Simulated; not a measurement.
Nd, configuration [Kr] 4d10 4f4 5p6 6s2 7s2 (not the ground configuration). All-electron calculation, Dirac Kohn-Sham, PBEsol, spin-unpolarised, spherical densities, finite nucleus; open shells fill j = l - 1/2 first; Fermi nuclear charge, rms radius 4.9123 fm. Program: a radial shooting solver on a logarithmic mesh with Libxc functionals.

X-ray form factor f0, the Fourier transform of the density (f0(0) = 60):

| sin(theta)/lambda (1/angstrom) | f0 (electrons) |
|---|---|
| 0.05 | 57.376 |
| 0.1 | 54.275 |
| 0.15 | 51.282 |
| 0.2 | 48.073 |
| 0.25 | 45.037 |
| 0.3 | 42.191 |
| 0.4 | 37.042 |
| 0.5 | 32.676 |
| 0.6 | 29.004 |
| 0.8 | 23.314 |
| 1 | 19.502 |
| 1.25 | 16.492 |
| 1.5 | 14.292 |
| 2 | 10.463 |

The calculation behind this took 0.15 s on one thread (processor not recorded).
